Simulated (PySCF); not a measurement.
Cartesian coordinates in Å; atom numbers follow the order of the lines, from 1:
```xyz
13

B     0.507    0.648   -1.591
S     0.408    0.641    0.571
C     0.940   -1.056    0.848
C    -1.376    0.494    0.758
H     0.416   -1.723    0.150
H     0.762   -1.346    1.892
H     2.017   -1.079    0.635
H    -1.757   -0.264    0.060
H    -1.631    0.246    1.797
H    -1.796    1.474    0.497
F     1.837    0.559   -1.801
F    -0.090    1.819   -1.893
F    -0.205   -0.466   -1.899
```

PySCF 2.14.0 with density-fitted response routines calculation with geometry from PBE0-D3(BJ)/def2-SVP and σ from GIAO-B3LYP/pcSseg-1; averaged over atoms made equivalent by symmetry, fast rotation or ring inversion, no relativistic terms, gas phase, single conformer.

δ = σ(ref) − σ, references computed at the same level: 13C (σref 179.24) and 1H (σref 31.38) vs TMS; BF3·OEt2 for 11B (σref 97.83); 33S (σref 485.41) vs CS2; 19F (σref 171.94) against CFCl3.

```csv
atoms,nucleus,count,δ (ppm)
B1,11B,1,2.4
F11/F12/F13,19F,3,-145.9
C3/C4,13C,2,?
H5/H6/H7/H8/H9/H10,1H,6,2.10
S2,33S,1,?
```

Question: Complete the table.

Answer: 
- C3/C4: 22.6 ppm, carbon bonded to S, 3 H
- S2: -33 ppm, sulfur bonded to 2 C, B

Shifts are as computed. Against solution values, carbons near 30 ppm lie about +2 ppm off and those near 130 ppm about +6 ppm. Of 1309 compounds with measured shifts, 239 miss one by over three times the rms of a fit or turn the order of signals round; such compounds aren't used in these exercises. The averaged F atoms aren't alike in the static structure (σ from 312 to 329 ppm); the average presumes fast exchange among these sites. Unscaled 19F shifts against computed CFCl3 carry errors that often reach 10 to 50 ppm.

Time and hardware: the B3LYP/pcSseg-1 NMR shielding run behind this (13 atoms in its input) took 16 s on one thread of Arm Neoverse V1, with a peak memory of 0.89 GiB. The host was shared, so the time is rough.
